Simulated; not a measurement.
The numbers below are computed, except where a source is named.
Nd, configuration [Xe] 4f4 6s2.

Code: a radial shooting solver on a logarithmic mesh with Libxc functionals. Model: scalar-relativistic Kohn-Sham, Wu-Cohen GGA, spin-polarised, spherical densities, finite nucleus; open shells are filled with parallel spins first (spin-orbit coupling, left out, can overturn this in heavy ions); Fermi nuclear charge, rms radius 4.9123 fm.

Energy parts (hartree):
total: -9622.6536
kinetic: 10240.2077
electron-nucleus: -23372.0835
Hartree: 3730.5597
exchange-correlation: -221.3375

Orbitals (lengths in bohr, moments of r in powers of bohr; <r^-3> diverges for s and p1/2):
orbital,occ.,eigenvalue (hartree),<r>,<r^4>,<r^-3>
1s down,1,-1594.646,0.02363,1.527e-06,-
1s up,1,-1594.646,0.02363,1.527e-06,-
2s up,1,-257.9092,0.1010,0.0002488,-
2s down,1,-257.9087,0.1010,0.0002488,-
2p up,3,-230.6073,0.08879,0.0001832,9017
2p down,3,-230.6070,0.08879,0.0001832,9018
3s up,1,-55.94776,0.2665,0.009945,-
3s down,1,-55.90888,0.2663,0.009926,-
3p up,3,-47.33415,0.2646,0.01039,1834
3p down,3,-47.29559,0.2645,0.01036,1837
3d up,5,-35.36236,0.2418,0.008499,250.4
3d down,5,-35.33235,0.2417,0.008469,250.8
4s up,1,-11.15071,0.6076,0.2526,-
4s down,1,-11.04502,0.6073,0.2523,-
4p up,3,-8.32958,0.6434,0.3320,399.4
4p down,3,-8.22328,0.6432,0.3319,399.6
4d up,5,-4.31720,0.7075,0.5515,44.88
4d down,5,-4.21092,0.7076,0.5544,44.87
5s up,1,-1.51077,1.467,8.721,-
5s down,1,-1.44453,1.482,9.126,-
5p up,3,-0.83010,1.720,17.76,54.42
5p down,3,-0.77859,1.747,19.08,51.99
6s up,1,-0.13220,4.363,728.3,-
6s down,1,-0.12488,4.481,811.5,-
4f up,4,-0.09439,1.102,11.72,4.922
5d up,0,-0.07762,3.212,356.0,2.056
5d down,0,-0.06002,3.497,528.2,1.692
6p up,0,-0.04538,6.001,2882,3.236
6p down,0,-0.04278,6.181,3254,2.983
4f down,0,-0.00533,1.255,68.27,4.577

The highest occupied level is 4f up at -2.568 eV. Spin moment in Bohr magnetons: 4. The density falls to 0.001 e/bohr^3 at r = 5.36 bohr. The electron density at the nucleus is 4.721e+05 e/bohr^3 (large components only). The spin density at the nucleus is 1.071 e/bohr^3 (1s 0.012, 2s -0.294, 3s -5.342, 4s -0.800, 5s 6.091, 6s 1.405).

The calculation behind this took 0.39 s of wall time on one thread (processor not recorded).
